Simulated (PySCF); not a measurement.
Isomers of C5H9NSi, one conformer each; single-point electronic energies without zero-point terms and without any empirical dispersion term.

Level: PBE0/pcSseg-1 in PySCF, non-relativistic, each on one gas-phase PBE0-D3(BJ)/def2-SVP geometry that isn't relaxed in the solvent. The solvent is an IEF-PCM continuum (cavity from Bondi-type radii × 1.2). The model holds no explicit solvent molecules, cavitation or dispersion.

```json
{"isomer": "`Cc1ccn([SiH3])c1`", "relative energy, gas (kcal/mol)": "0.0", "dipole (D)": "1.08"}
{"isomer": "`N#C[C@@H]1CCC[SiH2]1`", "relative energy, gas (kcal/mol)": "7.1", "dipole (D)": "4.86"}
{"isomer": "`[H]/N=C\\[C@H]1C=CC[SiH2]1`", "relative energy, gas (kcal/mol)": "25.0", "dipole (D)": "2.85"}
{"isomer": "`C#C[Si@H](N)CC=C`", "relative energy, gas (kcal/mol)": "35.7", "dipole (D)": "0.66"}
{"isomer": "`C#C[C@@H]1CC[Si@@H]1N`", "relative energy, gas (kcal/mol)": "36.5", "dipole (D)": "1.05"}
{"isomer": "`C#C[C@H]1CC[SiH2]N1`", "relative energy, gas (kcal/mol)": "36.9", "dipole (D)": "0.43"}
{"isomer": "`C([C@@H]1C[SiH2]NC1)#C`", "relative energy, gas (kcal/mol)": "37.0", "dipole (D)": "0.74"}
{"isomer": "`C#C[C@@H]1C[C@@H]1[SiH2]N`", "relative energy, gas (kcal/mol)": "49.5", "dipole (D)": "0.38"}
```

How do the relative energies look in chloroform (ε = 4.711)?

```tsv
isomer	relative energy, solvent (kcal/mol)	E(solvent) − E(gas) (kcal/mol)	dipole in solvent (D)
`Cc1ccn([SiH3])c1`	0.0	-2.4	1.36
`N#C[C@@H]1CCC[SiH2]1`	4.5	-5.0	5.88
`[H]/N=C\[C@H]1C=CC[SiH2]1`	23.2	-4.2	3.41
`C#C[Si@H](N)CC=C`	33.8	-4.3	0.75
`C#C[C@@H]1CC[Si@@H]1N`	35.1	-3.8	1.21
`C#C[C@H]1CC[SiH2]N1`	36.2	-3.1	0.52
`C([C@@H]1C[SiH2]NC1)#C`	36.3	-3.2	0.88
`C#C[C@@H]1C[C@@H]1[SiH2]N`	48.0	-4.0	0.40
```

The order is unchanged. Conformers: `[N:1]#[C:2][C@@H:3]1[CH2:4][CH2:5][CH2:6][SiH2:7]1` with C2–C3–C4–C5 -165°, C3–C4–C5–C6 52°, C4–C5–C6–Si7 -37°, C5–C6–Si7–C3 11°; `[H]/[N:1]=[CH:2]\[C@H:3]1[CH:4]=[CH:5][CH2:6][SiH2:7]1` with N1–C2–C3–C4 -17°, C2–C3–C4–C5 110°, C4–C5–C6–Si7 8°, C5–C6–Si7–C3 -12°, C2–C3–Si7–C6 -109°; `[CH:1]#[C:2][Si@H:3]([NH2:4])[CH2:5][CH:6]=[CH2:7]` with C2–Si3–N4–H 57° and -162°, C2–Si3–C5–C6 175°, Si3–C5–C6–C7 -101°; `[CH:1]#[C:2][C@@H:3]1[CH2:4][CH2:5][Si@@H:6]1[NH2:7]` with C5–Si6–N7–H -56° and 157°, C2–C3–C4–C5 -86°, C3–C4–C5–Si6 -24°, C4–C5–Si6–N7 139°, C2–C3–Si6–C5 95°; `[CH:1]#[C:2][C@H:3]1[CH2:4][CH2:5][SiH2:6][NH:7]1` with C2–C3–C4–C5 79°, C3–C4–C5–Si6 36°, C4–C5–Si6–N7 -16°, C5–Si6–N7–C3 -10°; `[CH:1]#[C:2][C@H:3]1[CH2:4][NH:5][SiH2:6][CH2:7]1` with C2–C3–C4–N5 169°, C3–C4–N5–Si6 -29°, C4–N5–Si6–C7 7°, N5–Si6–C7–C3 18°; `[CH:1]#[C:2][C@@H:3]1[CH2:4][C@@H:5]1[SiH2:6][NH2:7]` with C4–C5–Si6–N7 -137°, C5–Si6–N7–H -163° and 60°. `N#C[C@@H]1CCC[SiH2]1` gains most from the continuum, and it has the largest gas-phase dipole. The gains span 2.6 kcal/mol, the gas-phase energies 49.5 kcal/mol.

Run times: 16 timed runs behind this (PBE0/pcSseg-1 NMR shielding; inputs of 16 atoms) took 22 to 55 s of wall time each (median 44 s), on one thread of Arm Neoverse N1 or Arm Neoverse V1. The hosts were shared, so the times are rough.
